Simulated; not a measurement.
Q: All-electron atom: Fr in [Rn] 6d1 (not the ground configuration). Calculated with a radial shooting solver on a logarithmic mesh with Libxc functionals: scalar-relativistic Kohn-Sham, SCAN, spin-unpolarised, spherical densities, finite nucleus; meta-GGA in the generalised Kohn-Sham scheme; Fermi nuclear charge, rms radius 5.6951 fm. Some entries of the table are withheld. Estimate them.

orbital  occ.  eigenvalue (eV)  <r> (bohr)
1s          2        -101424.8         (1)
2s          2        -18589.38     0.06219
2p          6        -15715.58     0.05718
3s          2        -4601.154         (2)
3p          6        -3787.288         (3)
3d         10              (4)         (5)
4s          2        -1121.590      0.3500
4p          6        -854.0826      0.3747
4d         10        -562.6505      0.3912
4f         14        -247.5297      0.3972
5s          2        -226.1678      0.7514
5p          6        -147.3788      0.8476
5d         10         -59.6545       1.034
6s          2         -30.1613       1.776
6p          6              (6)       2.243
6d          1          -0.5829       7.900

A: 
(1) 1s <r> (bohr): 0.01480
(2) 3s <r> (bohr): 0.1603
(3) 3p <r> (bohr): 0.1634
(4) 3d eigenvalue (eV): -3016.761
(5) 3d <r> (bohr): 0.1485
(6) 6p eigenvalue (eV): -13.6413

Timing: the run behind this took 0.25 s on one thread (processor not recorded).
